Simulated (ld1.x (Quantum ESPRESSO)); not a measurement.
## Pseudopotential generation for antimony (Sb): RRKJ, LDA (PZ), scalar-relativistic.

Input for ld1.x (Quantum ESPRESSO) 7.5:

```
&input
   title='Sb', zed=51., rel=1, dft='PZ', iswitch=3,
   config='[Kr] 4d10 5s2 5p3',
   nld=3, rlderiv=1.70, eminld=-13.0, emaxld=5.0, deld=0.04
 /
 &inputp
   pseudotype=2, tm=.false., lloc=2,
   nlcc=.true., new_core_ps=.true., rcore=0.85,
   file_pseudopw='Sb.UPF', file_wfcaegen='ae.wfc', file_wfcncgen='nc.wfc', file_beta='beta', file_chi='chi'
 /
3
4S  1  0   2.00   0.00  0.85  0.85  0.0
4P  2  1   6.00   0.00  1.20  1.20  0.0
4D  3  2  10.00   0.00  1.55  1.55  0.0
 &test
   configts(1)='4s2 4p6 4d10 5s2 5p3'
 /
```

Command:

```bash
ld1.x < Sb.in > Sb.out
```

Output (shortened: banner, matrices, multipoles, cross overlaps and the repeated all-electron block are left out):

```
[... start of the log left out ...]
     normalization and overlap integrals

     s(1S/1S) =  1.000000  <r> =   0.0284  <r2> =    0.0011  r(max) =   0.0184
     s(2S/2S) =  1.000000  <r> =   0.1227  <r2> =    0.0178  r(max) =   0.1034
     s(2P/2P) =  1.000000  <r> =   0.1072  <r2> =    0.0140  r(max) =   0.0826
     s(3S/3S) =  1.000000  <r> =   0.3311  <r2> =    0.1253  r(max) =   0.2991
     s(3P/3P) =  1.000000  <r> =   0.3292  <r2> =    0.1257  r(max) =   0.2954
     s(4S/4S) =  1.000000  <r> =   0.7907  <r2> =    0.7075  r(max) =   0.7266
     s(4P/4P) =  1.000000  <r> =   0.8524  <r2> =    0.8302  r(max) =   0.7639
     s(3D/3D) =  1.000000  <r> =   0.3056  <r2> =    0.1108  r(max) =   0.2449
     s(4D/4D) =  1.000000  <r> =   1.0318  <r2> =    1.2597  r(max) =   0.8442
     s(5S/5S) =  1.000000  <r> =   2.2156  <r2> =    5.5952  r(max) =   1.8789
     s(5P/5P) =  1.000000  <r> =   2.9038  <r2> =    9.8247  r(max) =   2.3237

     ------------------------ End of All-electron run ------------------------

     --------------------- Generating NC pseudopotential ---------------------

      Generating local pot.: lloc=2, matching radius rcloc =   1.5500

      Computing core charge for nlcc:

       r > 0.85 : true rho core
      Core charge pseudized with two Bessel functions
      Integrated core pseudo-charge :   7.84

      Wfc   4S  rcut= 0.855  Estimated cut-off energy=      174.29 Ry
     l=   0 Node at 0.30290816
      This function has    1 nodes for 0 < r <    0.855

 %%%%%%%%%%%%%%%%%%%%%%%%%%%%%%%%%%%%%%%%%%%%%%%%%%%%%%%%%%%%%%%%%%%%%%%%%%%%%%
     Error in routine compute_phi (1):
     phi has nodes before r_c
 %%%%%%%%%%%%%%%%%%%%%%%%%%%%%%%%%%%%%%%%%%%%%%%%%%%%%%%%%%%%%%%%%%%%%%%%%%%%%%

     stopping ...
```

The run stopped because the RRKJ expansion in Bessel functions gave a pseudo-wave with a node inside its radius.

The run took about 0.14 s on one core of a shared server CPU.
